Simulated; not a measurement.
The same group exchange along the group N, As, Sb.

Program: an electronic-structure code. Geometries: PBE0-D4/def2-TZVP. ΔE: electronic, gas phase. CBS: MP2 limit from def2 TZ/QZ plus the TZ coupled-cluster correction, frozen cores. This one scheme is used for every species. DFT in def2-TZVPP. def2 core potentials past Kr. For As, Sb, Sn outer-core shells are correlated without core-valence functions, which leaves a few kJ/mol of doubt a bond. Scalar relativity is left out up to krypton. One conformer a species, not always the lowest.

```csv
reaction,PBE-D4 (kcal/mol),HF/CBS(def2) (kcal/mol),ωB97X-V (kcal/mol)
`NC[SiH3]` + `[Cl][SnH3]` → `[SiH3][CH2][SnH2][Cl]` + NH₃,-20.8,-18.0,-20.2
`[SiH3]C[AsH2]` + `[Cl][SnH3]` → `[SiH3][CH2][SnH2][Cl]` + arsine,-5.4,-4.8,-5.5
`[SiH3][CH2][SbH2]` + `[Cl][SnH3]` → `[SiH3][CH2][SnH2][Cl]` + stibine,-3.3,-3.3,-3.7
```

Problem. Give the CCSD(T)/CBS values in the same order. (An estimate is asked.)

Solution. The calculation gave: -24.3, -7.2, -3.8 kcal/mol.

Largest T1 diagnostic: 0.014, for `[SbH3]`.

Wall-clock times of runs on species here: CCSD(T)/def2-TZVPP single point (8 runs), 0.95 s to 4.2 min each. They ran on 2 to 4 threads of various AMD EPYC and Arm Neoverse processors (where recorded). Some shared hosts; development build.
